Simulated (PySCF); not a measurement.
In(H)(Cl)2(NH3) (Cl2H4InN), SMILES N.[Cl][InH][Cl] (of its parts, which are bonded in the computed structure), neutral, multiplicity 1.

Geometry: B3LYP-D3(BJ)/def2-SVP. The structure was generated by enumeration; whether it is a known compound was not checked. The def2 effective core potentials stand for the cores of In; spin–orbit coupling is left out.

Computed with PBE0/def2-TZVP in PySCF.

Computed frontier levels, gap, dipole moment and polarisability:
| Property | Result |
|---|---|
| highest occupied level | -8.22 eV |
| lowest empty level | -0.93 eV |
| orbital gap | 7.29 eV |
| dipole moment | 5.80 D |
| quadrupole, principal values (traceless, Buckingham form, about the centre of nuclear charge) | -15.91, -3.49, 19.39 D·Å |
| mean static polarisability | 70.6 bohr³ (10.46 Å³) |
| polarisability, principal values | 62.9, 69.3, 79.7 bohr³ |
